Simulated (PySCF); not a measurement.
# Frontier levels across methods

C3H10AlFO.
Numbering: `[CH3:1][AlH2-:2][O+:3]([CH3:4])[CH2:5][F:6]` (hydrogens: H7, H8, H9 on C1; H10, H11 on Al2; H12, H13, H14 on C4; H15, H16 on C5)

Structure used (PBE0-D3(BJ)/def2-SVP), in Å, numbered top down from 1:
```
atom  x, y, z in Å
C1     2.045    0.067   -1.169
Al2    1.280   -0.726    0.472
O3    -0.653   -0.041    0.370
C4    -1.791   -0.872    0.147
C5    -0.894    1.330    0.350
F6    -1.221    1.728   -0.901
H7     1.276    0.623   -1.734
H8     2.445   -0.697   -1.857
H9     2.863    0.776   -0.960
H10    0.886   -2.282    0.490
H11    1.646   -0.028    1.873
H12   -2.522   -0.719    0.957
H13   -2.242   -0.635   -0.826
H14   -1.428   -1.906    0.157
H15   -1.734    1.570    1.025
H16    0.037    1.819    0.671
```

Basis pcSseg-1 throughout (PySCF), one geometry. Geometry: PBE0-D3(BJ)/def2-SVP, one conformer, isolated molecule.

How do the orbital energies, the gap and the dipole change with the method?

```json
{"method": "BLYP", "kind": "GGA", "HOMO (eV)": "-5.82", "LUMO (eV)": "-0.20", "gap (eV)": "5.62", "μ (D)": "4.21", "SCF cycles": "14"}
{"method": "OPBE", "kind": "GGA", "HOMO (eV)": "-5.93", "LUMO (eV)": "-0.08", "gap (eV)": "5.85", "μ (D)": "4.16", "SCF cycles": "15"}
{"method": "B97-D", "kind": "GGA", "HOMO (eV)": "-5.93", "LUMO (eV)": "-0.17", "gap (eV)": "5.76", "μ (D)": "4.25", "SCF cycles": "14"}
{"method": "PBE", "kind": "GGA", "HOMO (eV)": "-5.96", "LUMO (eV)": "-0.34", "gap (eV)": "5.62", "μ (D)": "4.16", "SCF cycles": "14"}
{"method": "KT2", "kind": "GGA", "HOMO (eV)": "-6.04", "LUMO (eV)": "-0.51", "gap (eV)": "5.53", "μ (D)": "4.11", "SCF cycles": "14"}
{"method": "KT3", "kind": "GGA", "HOMO (eV)": "-6.04", "LUMO (eV)": "-0.33", "gap (eV)": "5.71", "μ (D)": "4.13", "SCF cycles": "14"}
{"method": "LDA", "kind": "LDA", "HOMO (eV)": "-6.05", "LUMO (eV)": "-0.62", "gap (eV)": "5.43", "μ (D)": "4.14", "SCF cycles": "13"}
{"method": "BP86", "kind": "GGA", "HOMO (eV)": "-6.06", "LUMO (eV)": "-0.37", "gap (eV)": "5.69", "μ (D)": "4.20", "SCF cycles": "14"}
{"method": "B97-2", "kind": "global hybrid", "HOMO (eV)": "-6.98", "LUMO (eV)": "0.53", "gap (eV)": "7.51", "μ (D)": "4.26", "SCF cycles": "12"}
{"method": "B3LYP", "kind": "global hybrid", "HOMO (eV)": "-7.00", "LUMO (eV)": "0.29", "gap (eV)": "7.30", "μ (D)": "4.27", "SCF cycles": "13"}
{"method": "PBE0", "kind": "global hybrid", "HOMO (eV)": "-7.23", "LUMO (eV)": "0.49", "gap (eV)": "7.72", "μ (D)": "4.24", "SCF cycles": "13"}
{"method": "mPW1PW91", "kind": "global hybrid", "HOMO (eV)": "-7.26", "LUMO (eV)": "0.50", "gap (eV)": "7.76", "μ (D)": "4.26", "SCF cycles": "13"}
{"method": "BHandHLYP", "kind": "global hybrid", "HOMO (eV)": "-8.41", "LUMO (eV)": "1.31", "gap (eV)": "9.72", "μ (D)": "4.35", "SCF cycles": "12"}
{"method": "CAM-B3LYP", "kind": "range-separated hybrid", "HOMO (eV)": "-8.60", "LUMO (eV)": "1.44", "gap (eV)": "10.05", "μ (D)": "4.32", "SCF cycles": "12"}
{"method": "wB97X-D", "kind": "range-separated hybrid", "HOMO (eV)": "-9.13", "LUMO (eV)": "2.22", "gap (eV)": "11.35", "μ (D)": "4.29", "SCF cycles": "12"}
{"method": "LC-wPBE", "kind": "range-separated hybrid", "HOMO (eV)": "-10.01", "LUMO (eV)": "2.57", "gap (eV)": "12.57", "μ (D)": "4.35", "SCF cycles": "12"}
{"method": "HF", "kind": "Hartree–Fock", "HOMO (eV)": "-10.30", "LUMO (eV)": "3.34", "gap (eV)": "13.64", "μ (D)": "4.49", "SCF cycles": "10"}
```

The HOMO spans 4.48 eV, from BLYP down to HF, and the gap runs from 5.43 eV (LDA) to 13.64 eV (HF). Over the methods BLYP (0 %), OPBE (0 %), B97-D (0 %), PBE (0 %), KT2 (0 %), KT3 (0 %), LDA (0 %), BP86 (0 %), B97-2 (21 %), B3LYP (20 %), PBE0 (25 %), mPW1PW91 (25 %), BHandHLYP (50 %), HF (100 %), a straight line through the gap against the share of exact exchange rises by 0.80 eV for each 10 % (correlation coefficient 0.999). The dipole ranges from 4.11 D (KT2) to 4.49 D (HF). This basis has no diffuse functions.

Cost: 16 timed runs behind this (inputs of 16 atoms) took 7.2 to 38 s of wall time each (median 22 s), on one thread (processor not recorded). Among them: HF/pcSseg-1 NMR shielding, 7.2 s; mPW1PW91/pcSseg-1 NMR shielding, 16 s; BHandHLYP/pcSseg-1 NMR shielding, 22 s; PBE/pcSseg-1 NMR shielding, 23 s; OPBE/pcSseg-1 NMR shielding, 24 s; LC-wPBE/pcSseg-1 NMR shielding, 38 s. Each time covers all that its run computed.
